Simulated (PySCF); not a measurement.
Level of theory: PBE-D3(BJ)/def2-TZVP // B3LYP-D3(BJ)/def2-SVP (PySCF 2.14.0). Gas-phase values, no solvent. One relaxed conformer stands for a flexible species; it need not be the lowest. Excitations are Tamm–Dancoff values on a coarser integration grid. The basis has no diffuse functions, so Rydberg states are missing or too high.

Reference species: [In(Cl)3(O(CH3)2)] (neutral, multiplicity 1).

| Property | Result |
|---|---|
| LUMO | -3.09 eV |
| S1 excitation (TDA) | 4.43 eV |
| S1 oscillator strength | 0.001 |

After one change: the LUMO goes up by 0.21 eV; the S1 excitation (TDA) increases by 0.09 eV; the S1 oscillator strength is nearly the same.

Q: What was changed between the two runs? The new species is one of these.
(A) [In(Cl)3(CH3OH)]
(B) [In(Cl)3(pyridine)]
(C) [In(Cl)3(NH3)]

A: C, [In(Cl)3(NH3)]
